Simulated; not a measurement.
The geometry has C3v symmetry (within 0.05 Å) and had no frequency check at the DFT level, so a distortion to lower symmetry isn't ruled out.

Z-matrix (Å, degrees):
```
Ga
P 1 2.3355
P 1 2.3825 2 109.14
H 3 1.4328 1 108.06 2 179.99
P 1 2.3827 2 109.12 3 119.95
H 5 1.4329 1 108.03 2 -179.92
P 1 2.3828 2 109.09 5 120.07
H 7 1.4329 1 108.02 2 179.95
Ga 2 2.3887 1 110.54 3 -179.98
H 9 1.5759 2 112.93 1 179.94
Ga 2 2.3889 1 110.58 3 59.99
H 11 1.5758 2 112.90 1 -179.89
Ga 2 2.3891 1 110.58 3 -59.97
H 13 1.5758 2 112.89 1 179.94
Ga 3 2.3956 4 107.30 1 -123.77
H 15 1.5744 3 113.61 4 -53.85
P 15 2.3590 16 119.55 3 120.83
H 17 1.4333 15 103.02 16 58.94
Ga 5 2.3957 6 107.29 1 123.73
H 19 1.5744 5 113.61 6 53.86
P 19 2.3589 20 119.56 5 -120.77
H 21 1.4334 19 103.04 20 -58.98
Ga 3 2.3958 4 107.33 15 -112.44
H 23 1.5744 3 113.58 4 53.84
P 23 2.3590 24 119.56 3 -120.83
H 25 1.4334 23 103.03 24 -58.92
Ga 7 2.3960 8 107.30 1 -123.75
H 27 1.5744 7 113.57 8 -53.87
P 27 2.3587 28 119.57 7 120.79
H 29 1.4334 27 103.06 28 59.04
Ga 7 2.3964 8 107.33 27 -112.48
H 31 1.5745 7 113.50 8 53.89
P 31 2.3588 32 119.56 7 -120.80
H 33 1.4334 31 103.04 32 -59.03
Ga 5 2.3964 6 107.35 19 112.49
H 35 1.5744 5 113.50 6 -53.90
P 35 2.3589 36 119.55 5 120.79
H 37 1.4334 35 103.03 36 58.96
P 31 2.4134 32 111.18 7 115.81
H 39 1.4306 31 107.54 32 57.77
H 39 1.4315 40 97.87 31 113.42
P 35 2.4135 36 111.20 5 -115.90
H 42 1.4306 35 107.49 36 -57.97
H 42 1.4315 43 97.87 35 -113.46
P 27 2.4136 28 111.18 7 -115.82
H 45 1.4308 27 107.61 28 -57.41
H 45 1.4316 46 97.86 19 113.43
Ga 21 2.4365 22 105.21 19 -115.53
H 48 1.5778 21 108.15 22 -68.67
H 48 1.5815 49 125.02 21 -128.29
Ga 17 2.4365 18 105.22 15 115.54
H 51 1.5775 17 108.13 18 68.89
H 51 1.5813 52 125.04 17 128.30
Ga 29 2.4368 30 105.29 27 115.46
H 54 1.5778 29 108.19 30 68.59
H 54 1.5815 55 125.01 29 128.27
```
Charge 0, spin multiplicity 1.

Q: What is the computed dipole moment, LUMO, total energy, HOMO and HOMO–LUMO gap (PBE0-D3(BJ)/def2-SVP // PBE-D3(BJ)/def2-SVP)?

A: 
The dipole moment is 9.72 D and the LUMO is -1.36 eV. The total energy is -29470.1181 Ha, the HOMO is -6.94 eV and the HOMO–LUMO gap is 5.58 eV.
